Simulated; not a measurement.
Exchange energies: the exact (Fock) value of the Kohn-Sham orbitals and density-functional approximations, as 100 (|E| - |E exact|)/|E exact|, negative where the magnitude is too small. Species: K [Ar] 4s1; Po4+ [Hg]; In2+ [Kr] 4d10 5s1; Tl3+ [Xe] 4f14 5d10. Method: non-relativistic Kohn-Sham, exchange-only PBE, spin-polarised, spherical densities, point nucleus; computed with a radial shooting solver on a logarithmic mesh with Libxc functionals. Every spin shell is full or empty, so the densities are truly spherical. Functionals are evaluated on that one density, not self-consistently.

functional              K      Po4+      In2+      Tl3+
exact (hartree)  -32.6237  -372.001  -153.319  -351.435
LDA                 -7.49     -3.75     -4.90     -3.80
revPBE              -0.17     -0.28     -0.29     -0.27
RPBE                -0.04     -0.24     -0.23     -0.24
WC                  -1.47     -0.63     -0.87     -0.63
AM05                -6.63     -3.55     -4.56     -3.60
SOGGA               -3.35     -1.79     -2.30     -1.81
B86b                +0.08     -0.02     0.00     -0.02
G96                 +0.10     +0.45     +0.34     +0.45
EV93                +0.92     -0.53     -0.27     -0.52
APBE                +0.56     +0.22     +0.31     +0.23
revTPSS             -0.54     -0.92     -0.91     -0.91
SCAN                +0.29     +0.03     +0.18     +0.04
r2SCAN              +0.01     -0.20     -0.09     -0.18
MS2                 +0.02     -0.69     -0.58     -0.68
TASK                -2.98     -1.79     -2.23     -1.80

Run times: 4 timed runs behind this needed 0.2 to 0.41 s of wall time each, on one thread (processor not recorded).
